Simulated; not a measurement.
Reaction (ligand exchange at the Si–S bond): `[SiH3][SiH2]S[SiH3]` + `OC(O)=S` → `OC(=S)O[SiH3]` + `[SiH3][SiH2]S`

Gas-phase electronic energies from the program, PBE0-D4/def2-TZVP geometries. CBS: MP2 limit from def2 TZ/QZ plus the TZ coupled-cluster correction, frozen cores. DFT in def2-TZVPP. B3LYP here is the variant with VWN-RPA as its local correlation; programs differ in this. Each species was taken in one conformer, which may not be the lowest.

```csv
level,ΔE (kJ/mol)
PBE,-21.2
B3LYP,-35.3
```

**Question.** What does CCSD(T)/CBS give? (Best estimate.)

**Answer.** The program gave: -31.6 kJ/mol. The listed levels differ from it by 10.4, -3.7 kJ/mol.

Largest T1 diagnostic among the species: 0.016.

In def2-TZVPP, CCSD(T) changes the Hartree–Fock value by +10.6 kJ/mol (the triples alone add +2.0 kJ/mol) and MP2 changes it by +12.7 kJ/mol. The D4 term adds +3.5 kJ/mol with B3LYP and +2.1 kJ/mol with PBE0; it sums over pairs of atoms, weighted by their polarisabilities, and B3LYP, whose exchange is more repulsive, gets the larger term.

CCSD(T)/CBS has its own doubt, a few kJ/mol and more with outer-core shells, so smaller differences from it don't rank the levels.

Wall times of runs on species here (6 to 12 atoms): PBE0-D4/def2-TZVPP single point (4 runs), 1.2 to 4.4 s each; PBE0-D4/def2-TZVP vibrational analysis (3 runs), 34 s to 3 min each. They ran on 2 to 4 threads of Arm Neoverse V1 or Intel Xeon Platinum 8581C. The hosts were shared, and the program was a development build.
